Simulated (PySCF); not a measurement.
Compound: InMe2(amdMe), C6H15InN2.
Cartesian coordinates in Å at the PBE0-D3(BJ)/def2-SVP level; atoms count from 1:
```xyz
24
C6H15InN2 angstrom
In     1.2952    0.0069    0.8465
C      1.0282   -0.0073    2.9938
H     -0.0428    0.0532    3.2342
H      1.5444    0.8457    3.4593
H      1.4360   -0.9313    3.4308
C      3.1009    0.0375   -0.3467
H      2.8405   -0.0054   -1.4139
H      3.7489   -0.8185   -0.1057
H      3.6726    0.9593   -0.1604
N     -0.3673    1.1078   -0.1824
C     -0.8498    2.4171   -0.5001
C     -0.9621   -0.0092   -0.5782
C     -2.2113   -0.0139   -1.4101
N     -0.3434   -1.1190   -0.1997
C     -0.7964   -2.4326   -0.5434
H     -0.9258    2.6037   -1.5889
H     -0.1564    3.1700   -0.0984
H     -1.8431    2.6370   -0.0609
H     -1.9462    0.0193   -2.4795
H     -2.8377    0.8617   -1.1952
H     -2.8031   -0.9228   -1.2412
H     -0.0994   -3.1782   -0.1345
H     -0.8441   -2.6073   -1.6358
H     -1.7953   -2.6742   -0.1295
```

Computed at PBE0/pcSseg-1 (def2-TZVP on In) (PySCF, non-relativistic but for the core potentials past Kr), with Q(14N) = 0.02044 b: N10, 14N (I = 1): χzz = 3.189 MHz, η = 0.482.

Question: Find the zero-field quadrupole resonance frequencies of 14N at N10.

Answer: From ν± = (3/4)|χ|(1 ± η/3) and ν0 = |χ|η/2: ν+ 2.776 MHz, ν− 2.008 MHz, ν0 0.768 MHz (nitrogen bonded to 2 C and In).

In a crystal, neighbours and librations shift these lines. One conformer (not necessarily the lowest) at the PBE0-D3(BJ)/def2-SVP geometry, without solvent, vibrations or thermal averaging. Atoms past krypton carry effective core potentials; spin–orbit coupling is left out. The small basis limits the accuracy of the gradients.

Cost: the PBE0/pcSseg-1 In:def2-TZVP NMR shielding run behind this (24 atoms in its input) took 96 s (wall time) on one thread of Arm Neoverse V1, with a peak memory of 1.4 GiB. The host was shared with other jobs.
